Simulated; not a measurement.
Consider the formal exchange of groups at a B–F bond: `CB(F)[SeH]` + `CC(=N)[SeH]` → `CB([SeH])[SeH]` + `CC(=N)F`.

Gas-phase electronic energies from the program, PBE0-D4/def2-TZVP geometries. CCSD(T)/CBS adds triple-zeta CCSD(T) − MP2 to the extrapolated MP2 energy (def2 sets, frozen cores). For Se outer-core shells are correlated without core-valence functions, which leaves a few kJ/mol of doubt a bond. Scalar relativity is left out up to krypton. Each species was taken in one conformer, which may not be the lowest.

```
        level  ΔE (kJ/mol)
HF/def2-TZVPP         68.6
 HF/CBS(def2)         69.6
```

(1) What does CCSD(T)/CBS give? (Best estimate.)

Largest T1 diagnostic among the species: 0.012.

Results:

(1) Computed: +68.9 kJ/mol. The listed levels differ from it by -0.3, 0.7 kJ/mol.

From PBE to PBE0 (25 % exact exchange), in def2-TZVPP and without D4, ΔE moves by −3.5 kJ/mol.

CCSD(T)/CBS has its own doubt, a few kJ/mol and more with outer-core shells, so smaller differences from it don't rank the levels.

Wall times of runs on species here (8 to 9 atoms): PBE0-D4/def2-TZVPP single point (4 runs), 1.9 to 6 s each; PBE0-D4/def2-TZVP vibrational analysis (3 runs), 75 to 87 s each. They ran on 2 to 4 threads of various AMD EPYC and Arm Neoverse processors (where recorded). Some hosts were shared, and the program was a development build.
